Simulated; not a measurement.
Results of a calculation; reference values are marked as such.
All-electron atom: Am XXV in [Xe] 4f14 5d3.

Level of theory: scalar-relativistic Kohn-Sham, PBE, spin-polarised, spherical densities, finite nucleus; open shells are filled with parallel spins first (spin-orbit coupling, left out, can overturn this in heavy ions); Fermi nuclear charge, rms radius 5.9048 fm (a radial shooting solver on a logarithmic mesh with Libxc functionals).

Energy parts (eV):
total: -820426.25
kinetic: 977968.16
electron-nucleus: -2045921.58
Hartree: 260499.69
exchange-correlation: -12972.53

Orbitals (lengths in bohr, moments of r in powers of bohr):
| orbital | occ. | eigenvalue (eV) | <r> | <1/r> |
|---|---|---|---|---|
| 1s up | 1 | -125999.3 | 0.01301 | 130.0 |
| 1s down | 1 | -125999.3 | 0.01301 | 130.0 |
| 2s up | 1 | -24339.24 | 0.05459 | 30.67 |
| 2s down | 1 | -24338.33 | 0.05459 | 30.67 |
| 2p up | 3 | -20108.66 | 0.05131 | 25.17 |
| 2p down | 3 | -20107.86 | 0.05131 | 25.17 |
| 3s up | 1 | -6646.089 | 0.1408 | 11.28 |
| 3s down | 1 | -6645.691 | 0.1408 | 11.28 |
| 3p up | 3 | -5479.639 | 0.1457 | 9.746 |
| 3p down | 3 | -5479.205 | 0.1457 | 9.746 |
| 3d up | 5 | -4515.564 | 0.1327 | 9.008 |
| 3d down | 5 | -4514.864 | 0.1327 | 9.008 |
| 4s up | 1 | -2147.434 | 0.3030 | 4.953 |
| 4s down | 1 | -2146.603 | 0.3030 | 4.952 |
| 4p up | 3 | -1764.690 | 0.3271 | 4.330 |
| 4p down | 3 | -1763.908 | 0.3270 | 4.330 |
| 4d up | 5 | -1396.777 | 0.3376 | 3.921 |
| 4d down | 5 | -1395.832 | 0.3375 | 3.921 |
| 4f up | 7 | -1014.589 | 0.3282 | 3.594 |
| 4f down | 7 | -1013.575 | 0.3279 | 3.597 |
| 5s up | 1 | -895.6815 | 0.6014 | 2.358 |
| 5s down | 1 | -891.1852 | 0.6000 | 2.367 |
| 5p up | 3 | -764.9693 | 0.6602 | 2.085 |
| 5p down | 3 | -759.8281 | 0.6594 | 2.090 |
| 5d up | 3 | -628.1440 | 0.7219 | 1.854 |
| 5d down | 0 | -622.8165 | 0.7220 | 1.855 |

The highest occupied level is 5d up at -628.14 eV. The electron density at the nucleus is 8.752e+06 e/bohr^3 (large components only).

The run behind this took 0.28 s (wall time) on one thread (processor not recorded).
